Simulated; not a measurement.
All-electron atom: the radon ion Rn83+ in [He] 2s1 (the NIST ground configuration).

All-electron calculation, non-relativistic Kohn-Sham, LB94 model potential, spin-polarised, spherical densities, point nucleus; open shells are filled with parallel spins first (spin-orbit coupling, left out, can overturn this in heavy ions); relativity is left out, which matters for an element this heavy. Program: a radial shooting solver on a logarithmic mesh with Libxc functionals.

Energy parts (eV):
part                  energy
kinetic            223931.51
electron-nucleus  -450333.71
Hartree              4053.03
(The LB94 potential has no energy functional, so no total or exchange-correlation energy is given.)

Orbitals (lengths in bohr, moments of r in powers of bohr):
orbital  occ.  eigenvalue (eV)      <r>
1s up       1        -98495.51  0.01752
1s down     1        -98484.95  0.01753
2s down     0        -24240.07  0.07065
2s up       1        -24213.52  0.07080

The highest occupied level is 2s up at -24214 eV. The configuration is held as typed, so some empty levels lie below it. The density falls to 0.001 e/bohr^3 at r = 0.25 bohr. Spin moment in Bohr magnetons: 1. Summed over all electrons, <r^2> = 0.006668 bohr^2, which gives a Langevin (diamagnetic) susceptibility term of -0.00528 x 10^-6 cm^3/mol. For comparison, the ionisation energy in NIST's Atomic Spectra Database is 27903.1 eV (theoretical). In exact Kohn-Sham theory the highest level is minus the ionisation energy, but local and semilocal functionals leave it too shallow, through self-interaction and a potential that decays too fast; potentials with the right tail come closer. The spin density at the nucleus is 24626 e/bohr^3 (1s 181, 2s 24444). The electron density at the nucleus is 4.258e+05 e/bohr^3.

Time and hardware: the calculation behind this took 0.05 s of wall time on one thread (processor not recorded).
